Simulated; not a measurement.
Results of a calculation; reference values are marked as such.
Question: Valence configurations of Fm+ (all share [Rn]). Code: a radial shooting solver on a logarithmic mesh with Libxc functionals. Model: scalar-relativistic Kohn-Sham, LDA (Slater exchange, Perdew-Wang correlation), spin-polarised, spherical densities, finite nucleus; open shells are filled with parallel spins first (spin-orbit coupling, left out, can overturn this in heavy ions); Fermi nuclear charge, rms radius 5.89 fm (estimated from 0.836 A^(1/3) + 0.57 fm). Order these by energy: 5f11 6d1 7s1; 5f10 6d1 7s2; 5f11 7s2; 5f12 6d1; 5f11 7p2; 5f12 7s1; 5f12 7p1; 5f11.5 7p1.5; 5f11.5 6d1 7s0.5; 5f13.

Answer: From the lowest, in eV above it: 5f12 7s1 0.000; 5f13 0.238; 5f12 6d1 3.389; 5f11 7s2 3.925; 5f11.5 6d1 7s0.5 4.212; 5f12 7p1 4.699; 5f11 6d1 7s1 5.914; 5f11.5 7p1.5 8.780; 5f10 6d1 7s2 13.533; 5f11 7p2 14.250. NIST lists [Rn] 5f12 7s1 as the ground configuration; this level of theory agrees among the configurations tried. The energies are those of spherical high-spin densities, not of single terms.

Timing: 10 timed runs behind this took 0.34 to 0.36 s of wall time each (median 0.35 s), on one thread (processor not recorded).
